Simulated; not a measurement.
Species: Mo. Configuration: [Kr] 4d5 5s1. Method: non-relativistic Kohn-Sham, PBE, spin-unpolarised, spherical densities, point nucleus; relativity is left out, which matters for an element this heavy; computed with a radial shooting solver on a logarithmic mesh with Libxc functionals.

Normalised radial functions P(r) = r R(r), r in bohr:

| r | 4p | 5s | 5p |
|---|---|---|---|
| 0.004102 | 0.0049 | 0.0278 | 0.0009 |
| 0.006472 | 0.0116 | 0.0395 | 0.0022 |
| 0.01029 | 0.0270 | 0.0525 | 0.0051 |
| 0.01624 | 0.0593 | 0.0614 | 0.0113 |
| 0.02583 | 0.1223 | 0.0549 | 0.0232 |
| 0.04075 | 0.2202 | 0.0183 | 0.0418 |
| 0.06481 | 0.3226 | -0.0513 | 0.0611 |
| 0.1031 | 0.3017 | -0.1037 | 0.0569 |
| 0.1626 | 0.0010 | -0.0421 | -0.0006 |
| 0.2587 | -0.4514 | 0.1214 | -0.0858 |
| 0.4081 | -0.4023 | 0.1194 | -0.0718 |
| 0.6491 | 0.4110 | -0.1543 | 0.0864 |
| 1.024 | 1.0090 | -0.2261 | 0.1643 |
| 1.629 | 0.6940 | 0.1764 | -0.0264 |
| 2.59 | 0.1876 | 0.5447 | -0.3155 |
| 4.087 | 0.0182 | 0.4923 | -0.4501 |
| 6.5 | 0.0004 | 0.2061 | -0.3524 |
| 10.26 | 0.0000 | 0.0351 | -0.1499 |
| 16.31 | 0.0000 | 0.0015 | -0.0278 |

4p: eigenvalue -37.721 eV, 2 radial nodes at r = 0.163, 0.530 bohr, <r> = 1.25 bohr, 90 % of the charge inside 1.86 bohr. 5s: eigenvalue -3.795 eV, 4 radial nodes at r = 0.0468, 0.185, 0.513, 1.38 bohr, <r> = 3.73 bohr, 90 % of the charge inside 5.64 bohr. 5p (empty): eigenvalue -1.031 eV, 3 radial nodes at r = 0.162, 0.518, 1.56 bohr, <r> = 5.47 bohr, 90 % of the charge inside 8.59 bohr.

The run behind this took 0.14 s of wall time on one thread (processor not recorded).
